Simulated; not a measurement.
Several starts with the same atoms were relaxed. [C3H9O2Si]+. Multiplicity 1 throughout.

Start A:

```xyz
15

C     -2.3786    -1.5488     0.3012
O     -0.9991    -1.2266     0.2142
Si     0.0483    -0.0611     0.2819
C      0.9855     0.6252     1.7421
O      0.4049     0.6594    -1.0554
C      1.4432     0.9755    -1.9704
H     -2.9801    -0.8383    -0.2615
H     -2.5014    -2.5475    -0.1146
H     -2.6841    -1.5471     1.3461
H      0.8730     1.7072     1.8104
H      0.6508     0.1904     2.6833
H      2.0538     0.4294     1.6458
H      1.0091     1.6265    -2.7281
H      1.8191     0.0648    -2.4348
H      2.2556     1.4911    -1.4606
```
Charge +1, spin multiplicity 1.

Method: PBE/def2-TZVP, restricted.

|  | start | first stationary point | final structure | point group; torsions C1-O2-Si3-C4, C4-Si3-O5-C6 (°) | ΔE (kcal/mol) |
|---|---|---|---|---|---|
| A | torsions set: C1-O2-Si3-C4 = 90 deg, C4-Si3-O5-C6 = 60 deg | minimum | same bonds | Cs; 180, 0 | 0.0 |
| B | flat 2D drawing taken as the geometry | minimum | same bonds | Cs; -180, 0 | 0.0 |
| C | reference geometry (rough xTB geometry) | minimum | same bonds | C1; 0, 180 | 0.0 |
| D | torsions set: C1-O2-Si3-C4 = 0 deg, C4-Si3-O5-C6 = 0 deg | minimum | same bonds | Cs; 0, 0 | 2.9 |
| E | torsions set: C1-O2-Si3-C4 = 180 deg, C4-Si3-O5-C6 = 0 deg | minimum | same bonds | Cs; -180, 0 | 0.0 |

ΔE is the electronic energy of the final structure above the lowest one found. Bonds are judged by distance (1.2 times the sum of covalent radii, 1.32 for bridging hydrogen, 1.5 where pieces are held stiffly; atoms across a flat four-ring of two O, N, S or halogen bridges, and doubly bridged s-block atoms, are not joined). An optimiser finds the nearest stationary point, so a lower structure may exist.
B: The run left the plane of its flat start without a push: numerical noise or an electronic solution of lower symmetry broke it.
